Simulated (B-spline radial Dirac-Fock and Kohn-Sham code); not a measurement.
# Pu⁺: scattering cross sections and density moments

System: the Pu⁺ ion in the configuration [Rn] 5f6 7p1 (an excited configuration).

Input of the calculation (task.json; shells as n, l, electrons):

```json
{"items": [{
  "Z": 94,
  "q": 1,
  "cfg": [[1, 0, 2], [2, 0, 2], [2, 1, 6], [3, 0, 2], [3, 1, 6], [3, 2, 10], [4, 0, 2], [4, 1, 6], [4, 2, 10], [4, 3, 14], [5, 0, 2], [5, 1, 6], [5, 2, 10], [5, 3, 6], [6, 0, 2], [6, 1, 6], [7, 1, 1]],
  "A": 244,
  "rrms": 5.8948,
  "do": ["scatter"],
  "s": [0.0, 0.05, 0.1, 0.15, 0.2, 0.25, 0.3, 0.35, 0.4, 0.45, 0.5, 0.6, 0.7, 0.8, 0.9, 1.0, 1.1, 1.2, 1.4, 1.6, 1.8, 2.0, 2.5, 3.0, 3.5, 4.0, 5.0, 6.0],
  "pz": [0, 0.1, 0.2, 0.3, 0.4, 0.5, 0.6, 0.8, 1.0, 1.2, 1.4, 1.6, 1.8, 2.0, 2.5, 3.0, 4.0, 5.0, 7.0, 10.0, 15.0, 20.0, 30.0, 40.0, 60.0, 100.0],
  "hv_scatter": [1000, 5000, 17479.3, 20000, 30000, 100000, 500000, 1000000]
}]}
```

Run with: `python xray_run.py task.json out`

The computed values come from a B-spline atomic structure program: relativistic Hartree-Fock (Dirac-Fock) wave functions, averaged over the configuration.

| Quantity | Value |
| --- | --- |
| Sum of ⟨r⟩ | 54.87 bohr |
| Sum of ⟨r²⟩ | 88.78 bohr² |
| Sum of ⟨1/r⟩ | 817.76 per bohr |
| Langevin diamagnetic susceptibility | -70.3 × 10⁻⁶ cm³/mol |
| Lamb shielding (α²/3)Σ⟨1/r⟩ | 14520 ppm |

Coherent scattering is the Thomson cross section weighted by f₀², without anomalous dispersion; incoherent scattering is Klein-Nishina weighted by S. The Lamb formula is the non-relativistic shielding expression. Electron correlation is left out.

```
hν (keV)  coherent (b)  incoherent (b)  incoherent per electron (b)
       1          5532           1.400                       0.0151
       5          3672           9.604                        0.103
 17.4793          1312           24.23                        0.261
      20          1120           25.96                        0.279
      30         661.0           30.85                        0.332
     100         105.5           37.86                        0.407
     500         5.910           26.09                        0.281
    1000         1.566           19.40                        0.209
```

Incoherent scattering overtakes coherent scattering between 100 and 500 keV.
